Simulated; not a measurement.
All-electron atom: H in 2p1 (not the ground configuration). All-electron calculation, non-relativistic Kohn-Sham, exchange-only LDA, spin-polarised, spherical densities, point nucleus; open shells are filled with parallel spins first. Program: a radial shooting solver on a logarithmic mesh with Libxc functionals.

Normalised radial functions P(r) = r R(r), r in bohr:

```
   r/bohr * 2p up (the largest magnitude, 0.426, reaches the edge; | marks zero)
  0.06069 *
  0.07295 *
  0.08839 *
   0.1062 *
   0.1287 *
   0.1547 |*
   0.1875 |*
   0.2254 |*
   0.2731 | *
   0.3282 | *
   0.3977 |  *
    0.478 |   *
   0.5792 |     *
   0.6963 |       *
   0.8436 |          *
    1.014 |              *
    1.229 |                   *
    1.477 |                        *
     1.79 |                               *
    2.151 |                                      *
    2.606 |                                             *
    3.158 |                                                   *
    3.796 |                                                      *
      4.6 |                                                      *
    5.529 |                                                  *
    6.699 |                                          *
    8.052 |                                *
    9.757 |                     *
    11.73 |            *
    14.21 |     *
    17.08 | *
```

2p up: eigenvalue -1.385 eV, 0 radial nodes, <r> = 5.30 bohr, 90 % of the charge inside 8.50 bohr.

The run behind this needed 0.03 s (wall time) on one thread (processor not recorded).
